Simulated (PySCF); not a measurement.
**Spinor energies of At⁴⁰⁺ (astatine, charge +40)**

Start: [Kr] 4d9; 4d3/2 filled at m_j = -3/2, -1/2, +1/2, +3/2; 4d5/2 filled at m_j = -3/2, -1/2, +1/2, +3/2, +5/2. Calculated with PySCF 2.14 in an uncontracted even-tempered set (16 s from 4.8 bohr⁻², ratio 2.8; 14 p from 6.2 bohr⁻², ratio 2.8; 9 d from 6.2 bohr⁻², ratio 2.8; 3 f from 28 bohr⁻², ratio 3): generalised Hartree-Fock with the X2C-1e Hamiltonian and a Gaussian nucleus; one run each with spin-orbit coupling (SO) switched off, then screened by Boettger's factors.

```json
{"spinor shell": "1s1/2", "electrons": "2", "ε, spin-free (eV)": "-98010.4", "ε, screened SO (eV)": "-97962.5", "weight of nominal j (screened SO)": "1.000", "rms radius, screened SO (bohr)": "0.0172"}
{"spinor shell": "2s1/2", "electrons": "2", "ε, spin-free (eV)": "-19350.6", "ε, screened SO (eV)": "-19335.3", "weight of nominal j (screened SO)": "1.000", "rms radius, screened SO (bohr)": "0.0695"}
{"spinor shell": "2p1/2", "electrons": "2", "ε, spin-free (eV)": "-16743.5", "ε, screened SO (eV)": "-18635.7", "weight of nominal j (screened SO)": "1.000", "rms radius, screened SO (bohr)": "0.0586"}
{"spinor shell": "2p3/2", "electrons": "4", "ε, spin-free (eV)": "-16743.5", "ε, screened SO (eV)": "-16031.3", "weight of nominal j (screened SO)": "1.000", "rms radius, screened SO (bohr)": "0.0673"}
{"spinor shell": "3s1/2", "electrons": "2", "ε, spin-free (eV)": "-6082.8", "ε, screened SO (eV)": "-6077.8", "weight of nominal j (screened SO)": "1.000", "rms radius, screened SO (bohr)": "0.176"}
{"spinor shell": "3p1/2", "electrons": "2", "ε, spin-free (eV)": "-5329.3", "ε, screened SO (eV)": "-5765.2", "weight of nominal j (screened SO)": "1.000", "rms radius, screened SO (bohr)": "0.168"}
{"spinor shell": "3p3/2", "electrons": "4", "ε, spin-free (eV)": "-5329.3", "ε, screened SO (eV)": "-5160.9", "weight of nominal j (screened SO)": "1.000", "rms radius, screened SO (bohr)": "0.184"}
{"spinor shell": "3d3/2", "electrons": "4", "ε, spin-free (eV)": "-4587.9", "ε, screened SO (eV)": "-4662.8", "weight of nominal j (screened SO)": "1.000", "rms radius, screened SO (bohr)": "0.161"}
{"spinor shell": "3d5/2", "electrons": "6", "ε, spin-free (eV)": "-4587.9", "ε, screened SO (eV)": "-4534.5", "weight of nominal j (screened SO)": "1.000", "rms radius, screened SO (bohr)": "0.165"}
{"spinor shell": "4s1/2", "electrons": "2", "ε, spin-free (eV)": "-2597.6", "ε, screened SO (eV)": "-2596.0", "weight of nominal j (screened SO)": "1.000", "rms radius, screened SO (bohr)": "0.364"}
{"spinor shell": "4p1/2", "electrons": "2", "ε, spin-free (eV)": "-2319.5", "ε, screened SO (eV)": "-2455.8", "weight of nominal j (screened SO)": "1.000", "rms radius, screened SO (bohr)": "0.364"}
{"spinor shell": "4p3/2", "electrons": "4", "ε, spin-free (eV)": "-2319.5", "ε, screened SO (eV)": "-2265.6", "weight of nominal j (screened SO)": "1.000", "rms radius, screened SO (bohr)": "0.396"}
{"spinor shell": "4d3/2", "electrons": "4", "ε, spin-free (eV)": "-2026.6", "ε, screened SO (eV)": "-2048.9", "weight of nominal j (screened SO)": "0.997", "rms radius, screened SO (bohr)": "0.382"}
{"spinor shell": "4d5/2", "electrons": "5", "ε, spin-free (eV)": "-2026.6", "ε, screened SO (eV)": "-2010.6", "weight of nominal j (screened SO)": "0.998", "rms radius, screened SO (bohr)": "0.390"}
```

```csv
quantity,spin-free,screened SO
E (hartree),-21881.66141,-21930.80151
M_J,5/2,5/2
⟨J²⟩,8.750,8.750
⟨L²⟩,6.000,6.159
⟨S²⟩,0.750,0.908
```

Each row is a mean over spinors that exchange with the open shell spreads, by up to 17.058 eV (4p3/2).

Breit and QED terms are absent; they matter most for the inner s and p1/2 levels.

Densities and radii are taken from the X2C orbitals without a picture-change correction, which distorts them close to the nucleus.

Without spin-orbit coupling the j labels of p, d and f shells carry no meaning; the spin-free column gives the mean over the occupied spinors of each nl shell.

Two timed runs behind this took 7.6 s of wall time each, on one thread of Arm Neoverse V1. The hosts were shared, so the times are rough. Work shared with other runs, such as the integrals, isn't counted.
